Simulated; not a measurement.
C6H8N, charge +1, singlet, geometry from GFN2-xTB. Base run: CCSD(T)/6-31G.

Here is a job for the program.
Input:
```yaml
crystal:
  periodic: [false, false, false]
  atoms:
    - {symbol: N, position_ang: [-2.30425052, -0.12061527, 0.27180916]}
    - {symbol: C, position_ang: [-0.82757295, -0.04569366, 0.10323231]}
    - {symbol: C, position_ang: [-0.15944776, -1.11856685, -0.45911143]}
    - {symbol: C, position_ang: [1.21444098, -1.03823908, -0.62400033]}
    - {symbol: C, position_ang: [1.89631888, 0.10159652, -0.22911857]}
    - {symbol: C, position_ang: [1.21199108, 1.16717272, 0.33326281]}
    - {symbol: C, position_ang: [-0.16195101, 1.09897995, 0.50342548]}
    - {symbol: H, position_ang: [-2.78447054, 0.22750643, -0.57082853]}
    - {symbol: H, position_ang: [-2.59438140, -1.09552601, 0.42848566]}
    - {symbol: H, position_ang: [-2.59876613, 0.45528902, 1.07228727]}
    - {symbol: H, position_ang: [-0.69294717, -2.00563691, -0.76522516]}
    - {symbol: H, position_ang: [1.74708685, -1.86814079, -1.05938005]}
    - {symbol: H, position_ang: [2.96511426, 0.15894672, -0.35848313]}
    - {symbol: H, position_ang: [1.74277946, 2.05294044, 0.64239962]}
    - {symbol: H, position_ang: [-0.69733690, 1.92743044, 0.94193878]}
basis:
  gaussian:
    orbitals: 6-31G
total_charge: 1
magnetization: {spin_polarized: false}
correlation: {method: ccsd_t}
```

The base run was repeated with changes; each row names its change, and settings that it needs were set with it.

```
change                                                             ΔE vs base (mEh)  MP2 correlation (Eh)  CC correlation without the perturbative part (Eh)  basis functions  core-seconds (rough)
-----------------------------------------------------------------  ----------------  --------------------  -------------------------------------------------  ---------------  --------------------
base                                                                          0.000              -0.62370                                           -0.67492               79                    10
reference functional = pbe0                                                       ?                     -                                                  ?               79                    20
fitting = cc-pVTZ-JKFIT (mean field), cc-pVTZ-RIFIT (correlation)             0.066              -0.62369                                           -0.67491               79                    10
accuracy = high                                                              -0.029              -0.62371                                           -0.67492               79                    30
diis_vectors = 2                                                              0.001              -0.62370                                           -0.67492               79                    10
method = bccd_t                                                              -0.075              -0.62370                                           -0.67400               79                    20
method = mp2                                                                      ?              -0.62370                                                  -               79                     3
method = bccd                                                                     ?              -0.62370                                           -0.67400               79                    10
electrons = outside_noble_gas                                                 0.000              -0.62370                                           -0.67492               79                    10
diis_vectors = 4                                                              0.001              -0.62370                                           -0.67492               79                    20
```

Problem. What belongs in the gaps?

Solution. 
- reference functional = pbe0, ΔE vs base (mEh): 2.637
- reference functional = pbe0, CC correlation without the perturbative part (Eh): -0.68674
- method = mp2, ΔE vs base (mEh): 74.690
- method = bccd, ΔE vs base (mEh): 24.388
